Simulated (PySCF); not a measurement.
Species: C3H6Si.
SMILES: `C#CC[SiH3]`

Theory: EOM-IP-CCSD/aug-cc-pVDZ in PySCF, restricted Hartree–Fock reference, 8 core orbitals frozen, non-relativistic, gas phase, PBE0-D3(BJ)/def2-SVP geometry.

The vertical ionisation energies are 9.91, 10.42, 12.32, 12.33, 12.78, 15.17, 15.47, 17.47 eV.

Problem. Which Hartree–Fock orbital leads each hole, and what is its Koopmans value −ε?

Solution. 
```json
{"leading hole (HF orbital)": "HOMO", "Koopmans (eV)": "10.09", "EOM-IP-CCSD (eV)": "9.91", "change (eV)": "-0.18", "one-hole share": "0.96"}
{"leading hole (HF orbital)": "HOMO-1", "Koopmans (eV)": "10.51", "EOM-IP-CCSD (eV)": "10.42", "change (eV)": "-0.09", "one-hole share": "0.96"}
{"leading hole (HF orbital)": "HOMO-2", "Koopmans (eV)": "12.99", "EOM-IP-CCSD (eV)": "12.32", "change (eV)": "-0.67", "one-hole share": "0.95"}
{"leading hole (HF orbital)": "HOMO-3", "Koopmans (eV)": "13.04", "EOM-IP-CCSD (eV)": "12.33", "change (eV)": "-0.71", "one-hole share": "0.95"}
{"leading hole (HF orbital)": "HOMO-4", "Koopmans (eV)": "13.75", "EOM-IP-CCSD (eV)": "12.78", "change (eV)": "-0.97", "one-hole share": "0.94"}
{"leading hole (HF orbital)": "HOMO-5", "Koopmans (eV)": "16.39", "EOM-IP-CCSD (eV)": "15.17", "change (eV)": "-1.22", "one-hole share": "0.94"}
{"leading hole (HF orbital)": "HOMO-6", "Koopmans (eV)": "17.14", "EOM-IP-CCSD (eV)": "15.47", "change (eV)": "-1.67", "one-hole share": "0.94"}
{"leading hole (HF orbital)": "HOMO-7", "Koopmans (eV)": "19.19", "EOM-IP-CCSD (eV)": "17.47", "change (eV)": "-1.72", "one-hole share": "0.91"}
```

Problem. Does the order of the lines follow the orbital energies?

Solution. Yes, no two lines change places. The corrections run from -1.72 to -0.09 eV, with a mean of -0.90 eV over the 8 lines; no line lies above its Koopmans value. Koopmans values leave out both the relaxation of the orbitals and the change in correlation energy.

Problem. At what kinetic energies would He I light (21.22 eV) eject these electrons?

Solution. 11.31 eV (HOMO), 10.80 eV (HOMO-1), 8.90 eV (HOMO-2), 8.89 eV (HOMO-3), 8.44 eV (HOMO-4), 6.05 eV (HOMO-5), 5.75 eV (HOMO-6), 3.75 eV (HOMO-7).

Lines less than 0.15 eV apart could change places at a higher level. One root was sought for each valence orbital with −ε under 21 eV, eight at most, so deeper holes and satellites are missing; no vibrational structure.

Time and hardware: the PySCF run behind this (10 atoms in its input) took 3.8 min of wall time on one thread (processor not recorded).
